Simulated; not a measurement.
Results of a calculation; reference values are marked as such.
Coulomb parameter of the 5f shell of the protactinium ion Pa2+ in the model configuration [Rn] 5f1 6d1 7p1, as a second difference U = [E(n + 1) + E(n - 1) - 2 E(n)] / (1)^2 with all orbitals relaxed. "Bare": the charge of the atom changes with n. "Screened": the 7p shell takes up the change at fixed total charge, which measures U(5f,5f) + U(7p,7p) - 2 U(5f,7p). Code: a radial shooting solver on a logarithmic mesh with Libxc functionals. Model: scalar-relativistic Kohn-Sham, PBEsol, spin-unpolarised, spherical densities, finite nucleus; Fermi nuclear charge, rms radius 5.6995 fm.

\begin{tabular}{lrr}
case & configuration & E - E(n) (eV) \\ \hline
start & [Rn] 5f1 6d1 7p1 & 0.000 \\
bare +1 & [Rn] 5f2 6d1 7p1 & -15.211 \\
bare -1 & [Rn] 6d1 7p1 & 27.662 \\
screened +1 & [Rn] 5f2 6d1 & -7.311 \\
screened -1 & [Rn] 6d1 7p2 & 11.830 \\
\end{tabular}

U(bare) = 12.450 eV, U(screened by 7p) = 4.520 eV, against the Slater integral F0(5f,5f) = 17.334 eV with frozen orbitals.

Timing: 5 timed runs behind this took 0.21 to 0.3 s of wall time each (median 0.25 s), on one thread (processor not recorded).
